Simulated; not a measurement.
C2H4ClFSi2, SMILES `F[SiH2]C#C[SiH2]Cl`. Total charge 0; spin multiplicity 1.

```xyz
10

F     1.627   -0.041    2.930
Si    1.576    0.894    1.640
C     0.390    0.188    0.450
C    -0.393   -0.257   -0.364
Si   -1.573   -0.944   -1.569
Cl   -1.617    0.262   -3.223
H     2.924    0.929    1.033
H     1.120    2.238    2.053
H    -1.130   -2.293   -1.978
H    -2.924   -0.976   -0.971
```

Problem. Give the diagnostics of a CCSD(T)/def2-TZVPP run (frozen core, the Gaussian-basis code of the program). (An estimate is asked.)

Solution. The calculation gave: T1 = 0.0116, largest single amplitude 0.012, largest double 0.061, (T) share of the correlation energy 4.0 %, 10 CCSD cycles. The RHF solution is stable towards an unrestricted one. T1 lies under the customary mark of 0.02 for closed shells.
